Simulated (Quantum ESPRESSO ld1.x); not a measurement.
Species: Bk III. Configuration: [Xe] 4f14 5d10 5f9 6s1.75 6p6 6f0.25 (fractional occupations, a model configuration).

All-electron calculation, non-relativistic Kohn-Sham, LDA (Slater exchange, VWN5 correlation), spin-polarised, spherical densities, point nucleus; open shells are filled with parallel spins first; relativity is left out, which matters for an element this heavy. Program: ld1.x of Quantum ESPRESSO 7.5.

Energy parts (hartree):
total: -29093.0591
kinetic: 29085.4169
electron-nucleus: -68994.7510
Hartree: 11280.3931
exchange-correlation: -464.1180

Orbitals (lengths in bohr, moments of r in powers of bohr; <r^-3> diverges for s and p1/2; r(max) is where P^2 peaks):
orbital  occ.  eigenvalue (hartree)      <r^2>  <r^-3>      <r>   r(max)
1s up       1              -4118.95  0.0003246       -  0.01559  0.01035
1s down     1              -4118.95  0.0003246       -  0.01559  0.01035
2s up       1              -722.548   0.004964       -  0.06511  0.05594
2s down     1              -722.544   0.004964       -  0.06511  0.05594
2p up       3              -700.529   0.003638   33190  0.05486  0.04324
2p down     3              -700.526   0.003638   33190  0.05486  0.04324
3s up       1              -185.547    0.02967       -   0.1615   0.1507
3s down     1              -185.516    0.02967       -   0.1615   0.1507
3p up       3              -174.610    0.02698    7599   0.1529   0.1410
3p down     3              -174.582    0.02698    7600   0.1529   0.1410
3d up       5              -154.108    0.02030    1392   0.1321   0.1096
3d down     5              -154.086    0.02030    1392   0.1321   0.1096
4s up       1              -48.3389     0.1310       -   0.3415   0.3265
4s down     1              -48.3215     0.1310       -   0.3414   0.3265
4p up       3              -43.1929     0.1307    2013   0.3399   0.3226
4p down     3              -43.1748     0.1307    2013   0.3398   0.3226
4d up       5              -33.5522     0.1279   341.1   0.3340   0.3091
4d down     5              -33.5323     0.1278   341.2   0.3339   0.3091
4f up       7              -20.1060     0.1165   90.54   0.3168   0.2591
4f down     7              -20.0792     0.1164   90.56   0.3167   0.2591
5s up       1              -10.9253     0.5386       -   0.6946   0.6614
5s down     1              -10.8233     0.5371       -   0.6936   0.6607
5p up       3              -8.86371     0.5827   504.3   0.7208   0.6788
5p down     3              -8.75838     0.5810   506.8   0.7197   0.6778
5d up       5              -5.22033     0.7114   72.05   0.7919   0.7214
5d down     5              -5.10893     0.7099   72.44   0.7909   0.7200
5f up       7              -1.00716      1.467   10.36    1.103   0.8593
5f down     2              -0.90015      1.534   10.18    1.123   0.8585
6s up       1              -1.94490      2.732       -    1.564    1.420
6s down  0.75              -1.87025      2.801       -    1.583    1.429
6p up       3              -1.37403      3.462   76.51    1.756    1.554
6p down     3              -1.31370      3.583   72.50    1.785    1.572
6f up    0.25              -0.18939      49.29  0.1067    6.633    5.996
6f down     0              -0.18186      51.70  0.1118    6.789    6.112

The highest occupied level is 6f up at -5.154 eV. Spin moment in Bohr magnetons: 5.5.

The run behind this took 1.3 s (wall time) on one thread (processor not recorded).
